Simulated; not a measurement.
Born–Oppenheimer molecular dynamics of Cl$_{2}$H$_{2}$OSn (6 atoms, charge 0, multiplicity 1). It starts from a relaxed structure.

All numbers below come from RKS PBE/def2-SVP.

* ensemble: NVE (velocity Verlet)
* time step: 1 fs
* steps asked: 250
* starting velocities drawn for: 2000 K
* seed: 682150

First frame:

```xyz
6
Properties=species:S:1:pos:R:3
Sn -0.102 -0.206 -0.045
Cl 0.077 -0.163 2.311
O 1.679 -0.628 -0.828
H 2.347 0.021 -0.531
Cl -0.740 1.971 -0.708
H -1.204 -1.400 -0.593
```

**Question.** What does the run give?

**Answer.** The run went to its last step.

* steps done: 250
* time covered: 250 fs
* mean temperature over the second half: 1015 K
* spread of the potential energy over the second half: 27.6 meV per atom
* mean potential energy of the second half above the start: 85.2 meV per atom

The conserved energy stayed within 0.87 meV per atom of its start (net change -0.2 meV per atom), so the integration is sound. Over the second half the temperature averaged 0.51 of the 2000 K drawn at the start: a run that starts near a minimum puts about half its kinetic energy into the potential. A run of 0.25 ps of so small a system gives no equilibrium averages.

**Question.** What happens to the structure?

**Answer.** The same pairs are bonded in the first frame and the last. Pairs count as bonded within 1.25 times the sum of covalent radii (0.12 Å more for H–H). The details hang on the random start.

**Question.** How do temperature and energy run in time?

**Answer.** 
| time (fs) | T (K) | potential energy less start (eV) | conserved less start (meV/atom) |
| --- | --- | --- | --- |
| 0 | 2000 | 0.000 | 0.00 |
| 8 | 867 | 0.589 | 0.47 |
| 16 | 1166 | 0.432 | 0.15 |
| 24 | 707 | 0.672 | 0.60 |
| 32 | 841 | 0.603 | 0.60 |
| 40 | 1374 | 0.325 | 0.23 |
| 48 | 604 | 0.725 | 0.48 |
| 56 | 1047 | 0.492 | -0.07 |
| 64 | 752 | 0.649 | 0.56 |
| 72 | 335 | 0.865 | 0.69 |
| 80 | 1137 | 0.447 | 0.19 |
| 88 | 921 | 0.559 | 0.13 |
| 96 | 1452 | 0.285 | 0.25 |
| 104 | 1094 | 0.471 | 0.52 |
| 112 | 623 | 0.714 | 0.42 |
| 120 | 1221 | 0.403 | 0.04 |
| 128 | 1198 | 0.416 | 0.31 |
| 136 | 1503 | 0.259 | 0.30 |
| 144 | 1246 | 0.391 | 0.24 |
| 152 | 441 | 0.807 | 0.22 |
| 160 | 963 | 0.537 | 0.09 |
| 168 | 798 | 0.623 | 0.24 |
| 176 | 627 | 0.713 | 0.53 |
| 184 | 1351 | 0.337 | 0.25 |
| 192 | 1068 | 0.483 | 0.21 |
| 200 | 1185 | 0.422 | 0.03 |
| 208 | 768 | 0.640 | 0.46 |
| 216 | 840 | 0.603 | 0.44 |
| 224 | 1389 | 0.315 | -0.07 |
| 232 | 928 | 0.555 | 0.13 |
| 240 | 976 | 0.531 | 0.31 |
| 248 | 1169 | 0.431 | 0.19 |

The run took 5.1 min on 2 threads of Arm Neoverse V1, with other jobs on the host, peak memory 0.13 GiB.
